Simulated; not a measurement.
Computed with an electronic-structure code.

Basis-set series for C3H12InN3, SMILES `C[NH][In]([NH]C)[NH]C`. The species carries charge 0 and has multiplicity 1. In takes the def2 core potential. All single points use the PBE0-D4/def2-TZVP geometry. It is one conformer, not always the lowest.

```tsv
functional	basis	functions	energy (Eh)	HOMO (eV)	LUMO (eV)
PBE0-D4	def2-SVP	170	-475.35979	-5.77	-0.36
PBE0-D4	def2-QZVPP	784	-475.72062	-6.04	-0.78
ωB97M-V	def2-SVP	170	-475.48294	-8.09	1.36
ωB97M-V	def2-QZVPP	784	-475.85860	-8.37	0.57
```

(1) Give the rows for def2-TZVPP. (Estimate.)

Answers

(1) The calculation gave: 
```json
{"functional": "PBE0-D4", "basis": "def2-TZVPP", "functions": "404", "energy (Eh)": "-475.70087", "HOMO (eV)": "-5.99", "LUMO (eV)": "-0.62"}
{"functional": "ωB97M-V", "basis": "def2-TZVPP", "functions": "404", "energy (Eh)": "-475.83938", "HOMO (eV)": "-8.32", "LUMO (eV)": "0.93"}
```

Positive LUMOs are unbound and depend on the basis.

Wall times of runs on this molecule (19 atoms): PBE0-D4/def2-TZVPP single point, 2.3 s; PBE0-D4/def2-TZVP relaxation, 21 s. They ran on one NVIDIA H100 GPU, with 2 threads of AMD EPYC 7R13. The hosts and some GPUs were shared, and the program was a development build.
